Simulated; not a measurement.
All-electron atom: Hs XVI in [Rn] 5f7. Method: scalar-relativistic Kohn-Sham, exchange-only PBE, spin-polarised, spherical densities, finite nucleus; open shells are filled with parallel spins first (spin-orbit coupling, left out, can overturn this in heavy ions); Fermi nuclear charge, rms radius 5.97 fm (estimated from 0.836 A^(1/3) + 0.57 fm); computed with a radial shooting solver on a logarithmic mesh with Libxc functionals.

Local quantities along the radius. ELF = 1/(1 + alpha^2) is the electron localisation function; alpha = (tau - tau_W)/tau_unif compares the Pauli kinetic energy density with that of the uniform gas (summed over spins). tau is taken from the large components.

| r (bohr) | ELF | alpha |
|---|---|---|
| 0.0006167 | 1.000 | 0.01332 |
| 0.000816 | 1.000 | 0.01594 |
| 0.001088 | 1.000 | 0.01976 |
| 0.00144 | 0.999 | 0.02527 |
| 0.001905 | 0.999 | 0.03384 |
| 0.002521 | 0.998 | 0.04800 |
| 0.003336 | 0.995 | 0.07317 |
| 0.004449 | 0.985 | 0.1238 |
| 0.005886 | 0.951 | 0.2282 |
| 0.007788 | 0.827 | 0.4580 |
| 0.01031 | 0.547 | 0.9094 |
| 0.01363 | 0.345 | 1.379 |
| 0.01819 | 0.411 | 1.197 |
| 0.02406 | 0.647 | 0.7393 |
| 0.03184 | 0.753 | 0.5726 |
| 0.04212 | 0.616 | 0.7890 |
| 0.05618 | 0.357 | 1.343 |
| 0.07434 | 0.496 | 1.009 |
| 0.09836 | 0.698 | 0.6573 |
| 0.1301 | 0.491 | 1.017 |
| 0.1722 | 0.366 | 1.316 |
| 0.2297 | 0.687 | 0.6746 |
| 0.3039 | 0.571 | 0.8660 |
| 0.4021 | 0.315 | 1.473 |
| 0.532 | 0.626 | 0.7722 |
| 0.7039 | 0.528 | 0.9453 |
| 0.9388 | 0.502 | 0.9962 |
| 1.242 | 0.633 | 0.7608 |
| 1.644 | 0.376 | 1.288 |
| 2.175 | 0.024 | 6.434 |
| 2.877 | 0.000 | 108.3 |

On this mesh the ELF has minima near r = 0.016, 0.056, 0.15, 0.40, 0.81 bohr, which separate the shells, and maxima near 0.032 (0.75), 0.098 (0.70), 0.26 (0.70), 0.53 (0.63), 1.2 (0.63).

The run behind this took 0.31 s of wall time on one thread of Arm Neoverse V2. The host was shared with other jobs, which can slow a run.
